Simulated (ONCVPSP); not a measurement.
# Pseudopotential generation for Pt: ONCV, PBEsol, fully relativistic.

The input file (ONCVPSP 4.0.1):

```
# ATOM AND REFERENCE CONFIGURATION
# atsym  z   nc   nv     iexc    psfile
  Pt 78.00    9    5  -116133      upf
#
#   n    l    f
    1    0    2.00
    2    0    2.00
    2    1    6.00
    3    0    2.00
    3    1    6.00
    3    2   10.00
    4    0    2.00
    4    1    6.00
    4    2   10.00
    4    3   14.00
    5    0    2.00
    5    1    6.00
    5    2    9.00
    6    0    1.00
#
# PSEUDOPOTENTIAL AND OPTIMIZATION
# lmax
    3
#
#   l,   rc,      ep,       ncon, nbas, qcut
    0    1.30    0.00    5    8   11.30
    1    1.65    0.00    4    7    9.50
    2    2.35    0.00    4    9    7.90
    3    0.90    0.00    3    7   20.30
#
# LOCAL POTENTIAL
# lloc, lpopt,  rc(5),   dvloc0
    4    2    0.75    1.00
#
# VANDERBILT-KLEINMAN-BYLANDER PROJECTORs
# l, nproj, debl
    0    2    0.90
    1    3    2.30
    2    2    0.80
    3    1    1.70
#
# MODEL CORE CHARGE
# icmod, fcfact, rcfact
    2    0.40    1.00
#
# LOG DERIVATIVE ANALYSIS
# epsh1, epsh2, depsh
   -5.00    5.00    0.04
#
# OUTPUT GRID
# rlmax, drl
    6.00    0.01
#
# TEST CONFIGURATIONS
# ncnf
    4
# nvcnf
#   n    l    f
    5
    4    3   14.00
    5    0    2.00
    5    1    6.00
    5    2    9.00
    6    0    0.00
#
    5
    4    3   14.00
    5    0    2.00
    5    1    6.00
    5    2    8.00
    6    0    0.00
#
    5
    4    3   14.00
    5    0    2.00
    5    1    6.00
    5    2    7.00
    6    0    0.00
#
    5
    4    3   14.00
    5    0    2.00
    5    1    6.00
    5    2   10.00
    6    0    0.00
#
```

Command:

```bash
oncvpspr.x < Pt.dat > Pt.out
```

Output (shortened: citation, most of the input echo, consistency checks and plot data are left out):

```
ONCVPSP  (Optimized Norm-Conservinng Vanderbilt PSeudopotential)
relativistic version 4.0.1

#   n    l    f        energy (Ha)
    1    0    2.00    -2.8769894D+03
    2    0    2.00    -5.0502355D+02
    2    1    6.00    -4.2049817D+02    -4.8401111D+02
    3    0    2.00    -1.1860704D+02
    3    1    6.00    -9.5224614D+01    -1.0918486D+02
    3    2   10.00    -7.6538811D+01    -7.9548146D+01
    4    0    2.00    -2.5473112D+01
    4    1    6.00    -1.8150837D+01    -2.1479039D+01
    4    2   10.00    -1.0994590D+01    -1.1613414D+01
    4    3   14.00    -2.5142493D+00    -2.6412078D+00
    5    0    2.00    -3.7351825D+00
    5    1    6.00    -1.9101519D+00    -2.4609324D+00
    5    2    9.00    -2.0848830D-01    -2.5742999D-01
    6    0    1.00    -2.0996966D-01

Reference configufation results
  iterations    27
  all-electron total energy (Ha)   -1.84415832D+04

Begin loop to  construct optimized pseudo wave functions
and semi-local pseudopoentials for all angular momenta

Calculating optimized projector #   1

 for l=   0

    Fraction of norm inside rc  0.869136
    Optimizing pswf for qcut=  11.29 a_B^-1,  ecut=  63.78 Ha
    Residual kinetic energy error=  2.49D-06 Ha
 ERROR pspot:  first pseudo wave function has node,          program will stop
 ERROR pspot: try changing psp parameters for this l
```

The run stopped because the optimised pseudo-wave of the first projector has a node, so the radial equation cannot be inverted for a potential.

The run took about 0.35 s on one core of a shared server CPU.
